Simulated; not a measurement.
Values are calculated unless marked as measured or tabulated.
Task: All-electron atom: Ac61+ in [Ar] 3d10. Code: a radial shooting solver on a logarithmic mesh with Libxc functionals. Model: Dirac Kohn-Sham, PBE, spin-unpolarised, spherical densities, point nucleus. Some entries of the table are withheld. Estimate them.

| orbital | occ. | eigenvalue (eV) | <r^2> (bohr^2) |
|---|---|---|---|
| 1s1/2 | 2 | -110707.5 | 0.0002866 |
| 2s1/2 | 2 | -23430.74 | 0.004227 |
| 2p1/2 | 2 | -22724.39 | (1) |
| 2p3/2 | 4 | -19452.07 | (2) |
| 3s1/2 | 2 | -8420.384 | 0.02631 |
| 3p1/2 | 2 | (3) | 0.02361 |
| 3p3/2 | 4 | (4) | 0.02908 |
| 3d3/2 | 4 | (5) | 0.02166 |
| 3d5/2 | 6 | (6) | 0.02310 |
| 4s1/2 | 0 | -4230.972 | 0.09923 |
| 4p1/2 | 0 | -4096.672 | (7) |
| 4p3/2 | 0 | -3816.047 | (8) |

Result: 
(1) 2p1/2 <r^2> (bohr^2): 0.002931
(2) 2p3/2 <r^2> (bohr^2): 0.004087
(3) 3p1/2 eigenvalue (eV): -8111.655
(4) 3p3/2 eigenvalue (eV): -7326.628
(5) 3d3/2 eigenvalue (eV): -6853.488
(6) 3d5/2 eigenvalue (eV): -6688.159
(7) 4p1/2 <r^2> (bohr^2): 0.09617
(8) 4p3/2 <r^2> (bohr^2): 0.1112

The run behind this took 0.11 s of wall time on one thread (processor not recorded).
